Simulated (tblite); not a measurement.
Computed values, GFN2-xTB/tblite, gas phase, harmonic and unscaled. Errors from tens to a few hundred cm⁻¹ against measured bands are possible. Modes of hydrogen on silicon can be 10 to 20 % off. One conformer each. Open shells enter through the occupations alone, without spin polarisation, and single modes of such species can be off by tens of per cent. Thermal functions are those of the rigid rotor and harmonic oscillator, without mixing of conformers.

Task: Order these by their zero-point energy, highest first (kcal/mol).
A. `C=C[C@H]([NH])/C=C/C#N` [radical]
B. `Fc1cccc2[n-]nnc12`
C. `O=c1occ(C(F)F)o1`
D. `Cc1cpcc2ccccc12`
E. `[C]#C[SiH](N)N` [radical]

Result: D (97.2), A (69.4), B (51.5), E (41.5), C (38.0).

| SMILES | atoms | mass (u) | symmetry number | modes under 300 cm⁻¹ | ZPE (kcal/mol) | S translation (cal/(mol K)) | S rotation | S vibration | S spin | S | Cp |
| --- | --- | --- | --- | --- | --- | --- | --- | --- | --- | --- | --- |
| Cc1cpcc2ccccc12 | 20 | 160.04 | 1 | 5 | 97.2 | 41.1 | 30.3 | 22.5 | 0.0 | 94.0 | 39.2 |
| C=C[C@H]([NH])/C=C/C#N | 15 | 107.06 | 1 | 6 | 69.4 | 39.9 | 28.8 | 27.9 | 1.4 | 98.0 | 33.9 |
| Fc1cccc2[n-]nnc12 | 13 | 136.03 | 1 | 4 | 51.5 | 40.7 | 29.0 | 13.1 | 0.0 | 82.7 | 28.6 |
| [C]#C[SiH](N)N | 10 | 85.02 | 1 | 7 | 41.5 | 39.3 | 26.5 | 20.3 | 1.4 | 87.4 | 28.9 |
| O=c1occ(C(F)F)o1 | 11 | 136.00 | 1 | 4 | 38.0 | 40.7 | 28.8 | 18.8 | 0.0 | 88.3 | 28.0 |

Entropies and Cp are for 298.15 K and 1 bar.

Cost: 4 of the runs behind this (GFN2-xTB harmonic vibrations; inputs of 10 to 20 atoms) took 0.19 to 1.2 s of wall time each, on one thread of various Arm Neoverse and Intel Xeon processors. The hosts were shared with other jobs.
